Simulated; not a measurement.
Results of a calculation; reference values are marked as such.
Species: Rf2+. Configuration: [Rn] 5f14 7s2 (the NIST ground configuration).

Code: a radial shooting solver on a logarithmic mesh with Libxc functionals. Model: non-relativistic Kohn-Sham, LDA (Slater exchange, Perdew-Wang correlation), spin-polarised, spherical densities, point nucleus; relativity is left out, which matters for an element this heavy.

Energy parts (Ry):
part                        energy
total                  -68658.2590
kinetic                 68641.6788
electron-nucleus      -162809.2605
Hartree                 26551.0065
exchange-correlation    -1041.6838

Orbitals (lengths in bohr, moments of r in powers of bohr):
orbital	occ.	eigenvalue (Ry)	<r>	<1/r>
1s	2	-9520.773	0.01453	103.4
2s	2	-1693.957	0.06054	24.65
2p	6	-1646.114	0.05097	24.71
3s	2	-445.1245	0.1493	9.813
3p	6	-420.9828	0.1411	9.788
3d	10	-375.7173	0.1217	9.756
4s	2	-120.3749	0.3120	4.553
4p	6	-108.7311	0.3094	4.486
4d	10	-86.84409	0.3016	4.355
4f	14	-56.10327	0.2814	4.161
5s	2	-27.88239	0.6231	2.197
5p	6	-23.01298	0.6425	2.110
5d	10	-14.28087	0.6931	1.917
6s	2	-5.04248	1.389	0.9289
5f	14	-3.66621	0.8791	1.488
6p	6	-3.63808	1.540	0.8314
7s	2	-1.28796	3.292	0.3789

The highest occupied level is 7s at -17.524 eV. Summed over all electrons, <r^2> = 69.78 bohr^2, which gives a Langevin (diamagnetic) susceptibility term of -55.3 x 10^-6 cm^3/mol.

Cost: the run behind this needed 0.51 s of wall time on one thread (processor not recorded).
